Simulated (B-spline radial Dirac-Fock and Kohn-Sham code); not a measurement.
**Levels of muonic ²⁸⁵Cn**

Nucleus: ²⁸⁵Cn, Gaussian distribution, rms radius 6.0716 fm (empirical formula).

The run's input, task.json:

```json
{"items": [{
  "Z": 112,
  "q": 0,
  "cfg": [[1, 0, 2], [2, 0, 2], [2, 1, 6], [3, 0, 2], [3, 1, 6], [3, 2, 10], [4, 0, 2], [4, 1, 6], [4, 2, 10], [4, 3, 14], [5, 0, 2], [5, 1, 6], [5, 2, 10], [5, 3, 14], [6, 0, 2], [6, 1, 6], [6, 2, 10], [7, 0, 2]],
  "A": 285,
  "rrms": 6.0716,
  "do": "muonic",
  "nuclei": [[285, 285.177227, 6.0716, "empirical formula", "gauss"]]
}]}
```

Launch: `python xray2_run.py task.json out`

Level of theory: the Dirac equation of a negative muon with reduced mass in the field of a spherical finite nucleus, with the Uehling potential to all orders; nuclear polarisation, deformation, hyperfine structure, self-energy, higher-order vacuum polarisation, relativistic recoil and electron screening are left out; an atomic code on a B-spline grid. For strongly deformed nuclei the low levels mix with nuclear rotations, which this model lacks.

| level | binding (keV) | point nucleus, no QED (keV) | vacuum polarisation (keV) | ⟨r⟩ (fm) |
| --- | --- | --- | --- | --- |
| 1s1/2 | 16190 | 44760 | 100.128 | 7.1 |
| 2s1/2 | 6156 | 11860 | 35.574 | 19.1 |
| 2p1/2 | 8471 | 11860 | 57.729 | 12.1 |
| 2p3/2 | 8105 | 9221 | 53.230 | 12.8 |
| 3s1/2 | 3125 | 4945 | 15.002 | 38.2 |
| 3p1/2 | 3860 | 4945 | 20.978 | 28.9 |
| 3p3/2 | 3764 | 4160 | 19.934 | 29.7 |
| 3d3/2 | 4121 | 4160 | 23.941 | 22.4 |
| 3d5/2 | 3988 | 3995 | 21.846 | 23.5 |

Q: By how much does the finite nuclear size lower the 1s binding energy?

A: By 28670 keV, 64.06 % of the point-nucleus value (point value plus vacuum polarisation less the binding energy). The 1s orbit has ⟨r⟩ = 7.1 fm.

Values without a named source are computed, but for edge energies of neutral atoms, which are taken from tables.
